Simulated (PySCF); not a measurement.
An unknown is described by computed data only.

Formula: C3H4ClN2P.

| Property | Result |
| --- | --- |
| UV, strongest line | among the 8 lowest singlet transitions: S5 at 6.38 eV (194 nm, f = 0.178) [TDDFT CAM-B3LYP/def2-SVPD] |
| NMR, other nuclei | isotropic shieldings of nuclei other than C and H, by class: -101 (1 N), 30 (1 N), 204 (1 P), 727 (1 Cl) ppm [GIAO PBE0/pcSseg-1] |
| Rotational structure | rotational constants A, B, C: 3.423, 1.391, 0.995 GHz [GFN2-xTB] |
| Dipole | 4.25 D [CAM-B3LYP/def2-SVPD] |
| Triplet | lowest triplet excitation (Tamm–Dancoff): 3.76 eV [TDA CAM-B3LYP/def2-SVPD] |
| 13C NMR | chemical shifts (computed TMS as zero) by class: 178.2 (1 C), 166.1 (1 C), 43.5 (1 C) ppm [GIAO PBE0/pcSseg-1] |
| 1H NMR | chemical shifts (computed TMS as zero) by class: 8.41 (1 H), 4.10 (3 H) ppm [GIAO PBE0/pcSseg-1] |

Electronic properties: PySCF, gas phase, density fitting. Levels stand in brackets. Isolated species at its GFN2-xTB geometry, gas phase. GFN2-xTB frequencies show an imaginary mode (27i cm⁻¹), so this geometry is no minimum at that level. Each NMR value is the plain mean over a class of atoms that symmetry, rotation or inversion makes alike.

Task: Propose a structure and show how it fits.

Result: Numbering: `[CH3:1][n:2]1[cH:3][p:4][c:5]([Cl:6])[n:7]1`. 3 carbons fall into 3 classes; from least to most shielded: aromatic C–Cl carbon [C5] (178.2 ppm), aromatic CH next to a ring nitrogen [C3] (166.1 ppm), N-methyl carbon [C1] (43.5 ppm). Hydrogen classes from least to most shielded: 1 H on an aromatic CH next to a ring nitrogen, C3 (8.41 ppm), 3 H on an N-methyl carbon, C1 (4.10 ppm, a mean of values up to 0.7 ppm apart in this geometry). The other shieldings belong to: -101 ppm, pyridine-type nitrogen [N7]; 30 ppm, pyrrole-type nitrogen [N2]; 204 ppm, phosphorus bonded to 2 C [P4]; 727 ppm, aryl chlorine [Cl6]. By its constants the optimised geometry is an asymmetric top. Structure: `Cn1cpc(Cl)n1`. The assignments are read from this structure; whether some other isomer fits the data as well wasn't checked.

Wall times with 11 atoms in the input: PBE0/pcSseg-1 NMR shielding, 16 s on one thread of Arm Neoverse V1; TDDFT CAM-B3LYP/def2-SVPD, 75 s on one thread (processor not recorded). Each time covers all that its run computed. Some hosts were shared with other jobs.
